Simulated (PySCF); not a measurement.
Isomers of C7H12OSi2, mass 168.043 u with the commonest isotopes. Method used: PBE0/pcSseg-1 in PySCF (dipole) on a GFN2-xTB geometry, gas phase. One conformer each, none proved a minimum here; rigid rotors.

Task: Order these by dipole moment, largest first.
A. `[CH3:1][O:2][SiH2:3][SiH2:4][c:5]1[cH:6][cH:7][cH:8][cH:9][cH:10]1` with C1–O2–Si3–Si4 180°, O2–Si3–Si4–C5 180°, Si3–Si4–C5–C6 -89°
B. `[CH:1]#[C:2][Si@H:3]1[CH:4]=[C:5]([CH:6]([CH3:7])[CH3:8])[SiH2:9][O:10]1` with C4–C5–C6–C7 125°
C. `[SiH3:1][CH2:2][c:3]1[cH:4][cH:5][cH:6][c:7]([O:8][SiH3:9])[cH:10]1` with Si1–C2–C3–C4 -88°, C6–C7–O8–Si9 -4°

Result: B (2.11 D), A (1.13 D), C (0.62 D).

Task: Order these by radius of gyration √(Σ m r²/M), smallest first.
A. `[SiH3:1][CH2:2][c:3]1[cH:4][cH:5][cH:6][c:7]([O:8][SiH3:9])[cH:10]1` with Si1–C2–C3–C4 -88°, C6–C7–O8–Si9 -4°
B. `[CH3:1][O:2][SiH2:3][SiH2:4][c:5]1[cH:6][cH:7][cH:8][cH:9][cH:10]1` with C1–O2–Si3–Si4 180°, O2–Si3–Si4–C5 180°, Si3–Si4–C5–C6 -89°
C. `[CH:1]#[C:2][Si@H:3]1[CH:4]=[C:5]([CH:6]([CH3:7])[CH3:8])[SiH2:9][O:10]1` with C4–C5–C6–C7 125°

Result: C (2.504 Å), A (2.799 Å), B (2.882 Å).

Task: Order these by rotational constant C, smallest first.
A. `[SiH3:1][CH2:2][c:3]1[cH:4][cH:5][cH:6][c:7]([O:8][SiH3:9])[cH:10]1` with Si1–C2–C3–C4 -88°, C6–C7–O8–Si9 -4°
B. `[CH:1]#[C:2][Si@H:3]1[CH:4]=[C:5]([CH:6]([CH3:7])[CH3:8])[SiH2:9][O:10]1` with C4–C5–C6–C7 125°
C. `[CH3:1][O:2][SiH2:3][SiH2:4][c:5]1[cH:6][cH:7][cH:8][cH:9][cH:10]1` with C1–O2–Si3–Si4 180°, O2–Si3–Si4–C5 180°, Si3–Si4–C5–C6 -89°

Result: C (383.7 MHz), A (396.9 MHz), B (525.2 MHz).

```json
{"SMILES": "CO[SiH2][SiH2]c1ccccc1", "point group": "Cs", "Ia (u·Å²)": "172.29", "Ib (u·Å²)": "1301.92", "Ic (u·Å²)": "1317.22", "κ": "-1.00", "μa (D)": "0.45", "μb (D)": "0.00", "μc (D)": "1.03"}
{"SMILES": "C#C[Si@H]1C=C(C(C)C)[SiH2]O1", "point group": "C1", "Ia (u·Å²)": "316.60", "Ib (u·Å²)": "828.83", "Ic (u·Å²)": "962.31", "κ": "-0.84", "μa (D)": "1.60", "μb (D)": "1.35", "μc (D)": "0.30"}
{"SMILES": "[SiH3]Cc1cccc(O[SiH3])c1", "point group": "C1", "Ia (u·Å²)": "236.66", "Ib (u·Å²)": "1122.76", "Ic (u·Å²)": "1273.35", "κ": "-0.94", "μa (D)": "0.27", "μb (D)": "0.56", "μc (D)": "0.10"}
```

Run times: 3 timed runs behind this (PBE0/pcSseg-1 NMR shielding; inputs of 22 atoms) needed 58 s to 1.7 min of wall time each, on one thread of Arm Neoverse N1 or Arm Neoverse V1. The hosts were shared, so the times are rough.
